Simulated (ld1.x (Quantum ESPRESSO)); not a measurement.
Cutoff test, Pu, ultrasoft

plutonium, ultrasoft, made with ld1.x (Quantum ESPRESSO) 7.5 (PBE, scalar-relativistic). Core [Xe] 4f14 5d10, reference 5f6 6s2 6p6 6d0 7s2 7p0. Waves: 6s (bound): rcut 2.20, rcutus 2.40 bohr; 7s (bound): rcut 2.20, rcutus 2.40 bohr; 6p (bound): rcut 2.75, rcutus 3.10 bohr; 7p (bound, empty): rcut 2.75, rcutus 3.10 bohr; 6d (bound, empty): rcut 3.25, rcutus 4.00 bohr; 6d channel at 1.75 Ry: rcut 3.25, rcutus 4.00 bohr; 5f (bound): rcut 1.65, rcutus 1.90 bohr; 5f channel at 3.25 Ry: rcut 1.65, rcutus 1.90 bohr. Local part: all-electron potential smoothed inside 3.20 bohr (lloc = -1). Core correction: Bessel-smoothed model core inside 1.05 bohr. Augmentation charge: PSQ, radius 1.45 bohr.

The pseudo-atom Hamiltonian at the reference potential is diagonalised in spherical Bessel functions j_l(qr) that vanish at 20 bohr, with q² up to the cutoff. All-electron valence levels (Ry): 6s -3.6025, 7s -0.2831, 6p -1.6449, 7p -0.0707, 6d -0.0967, 5f -0.1449.

Question: How do the lowest levels (Ry) of each channel move with the cutoff, and are there ghosts?

Answer:

```tsv
cutoff (Ry)	s #1	s #2	p #1	p #2	p #3	d #1	d #2	f #1	f #2	Σ f·Δε (mRy)
8	-3.5980	-0.2623	-1.6441	-0.0559	0.0616	-0.0966	0.0539	0.0947	0.2049	1493.6
15	-3.6021	-0.2818	-1.6449	-0.0704	0.0543	-0.0967	0.0539	0.0946	0.2037	1440.9
25	-3.6025	-0.2830	-1.6449	-0.0706	0.0542	-0.0967	0.0539	-0.0597	0.0953	511.6
45	-3.6025	-0.2831	-1.6449	-0.0706	0.0542	-0.0967	0.0539	-0.1440	0.0951	5.9
60	-3.6025	-0.2831	-1.6449	-0.0706	0.0542	-0.0967	0.0539	-0.1448	0.0951	1.2
90	-3.6025	-0.2831	-1.6449	-0.0706	0.0542	-0.0967	0.0539	-0.1449	0.0951	0.2
400	-3.6025	-0.2831	-1.6449	-0.0706	0.0542	-0.0967	0.0539	-0.1450	0.0951	0.0
```

Result: no extra level below or beside the all-electron valence levels (s, p, d, f tested); 10 mRy is reached at 40 Ry and 1 mRy at 70 Ry.

Test run stopped at test 3 of 7 (negative rho).

Cost: the calculation behind this took 2 s of wall time on one thread (processor not recorded).
